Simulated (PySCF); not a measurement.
**C4H14Al2O2: core ionisation energies**

Species: (Me2Al-mu-OH)2, C4H14Al2O2.
Cartesian coordinates in Å at the PBE0-D3(BJ)/def2-SVP level; atoms count from 1:
```
atom  x, y, z in Å
Al1   -0.4455    1.2692    0.5235
C2    -2.0009    2.0917   -0.3390
C3     0.4797    2.1155    2.0271
O4    -0.7001   -0.5665    0.7949
Al5    0.4583   -1.2738   -0.4946
C6     2.0126   -2.1576    0.3038
C7    -0.5310   -2.0587   -1.9932
O8     0.7518    0.5602   -0.7306
H9    -2.8168    2.2878    0.3781
H10   -2.4131    1.4537   -1.1385
H11   -1.7521    3.0661   -0.7942
H12    1.3274    1.5107    2.3895
H13   -0.1976    2.2763    2.8840
H14    0.8774    3.1105    1.7615
H15   -1.3527   -1.0136    1.3352
H16    1.7689   -3.1682    0.6746
H17    2.4219   -1.5870    1.1540
H18    2.8304   -2.2862   -0.4266
H19    0.1354   -2.3347   -2.8287
H20   -1.2939   -1.3710   -2.3947
H21   -1.0540   -2.9859   -1.6999
H22    1.3299    1.0166   -1.3431
```

Level of theory: PySCF 2.14.0, delta-SCF UKS SCAN, pcX-2 on the ionised atom, pcseg-1 elsewhere, spin-free X2C. Each binding energy is the total energy of the core-ionised species, with the hole localised on one atom, minus that of the ground state; both are solved self-consistently, so orbital relaxation is included.

Question: Give the core binding energies atom by atom.

Answer: 
```csv
atom(s),environment,level,binding energy (eV),count
C2/C3/C6/C7,carbon bonded to Al and 3 H,C 1s,289.21,4
O4/O8,oxygen bonded to 2 Al and H,O 1s,538.94,2
Al1/Al5,aluminium bonded to 2 C and 2 O,Al 1s,1566.20,2
```

Question: Which photon energy gives electrons from C 1s of C2/C3/C6/C7 a kinetic energy of 50 eV, and what is their de Broglie wavelength?

Answer: hν = 289.21 + 50 = 339.21 eV, recoil neglected; λ = 12.264 Å/√(E/eV) = 1.73 Å.

Question: Express the binding energy of C 1s of C2/C3/C6/C7 in atomic units and per mole.

Answer: 289.21 eV = 10.6283 Eh = 27905 kJ/mol.

Topologically equivalent atoms share the value of their first member; where this conformer doesn't relate them by symmetry, their own values could differ. One conformer (not necessarily the lowest) at the PBE0-D3(BJ)/def2-SVP geometry, without solvent, vibrations or thermal averaging.

Cost: the PySCF run behind this (22 atoms in its input) took 36 s (wall time) on 2 threads of Intel Xeon at 2.6 GHz, with a peak memory of 1 GiB. The host was shared with other jobs.
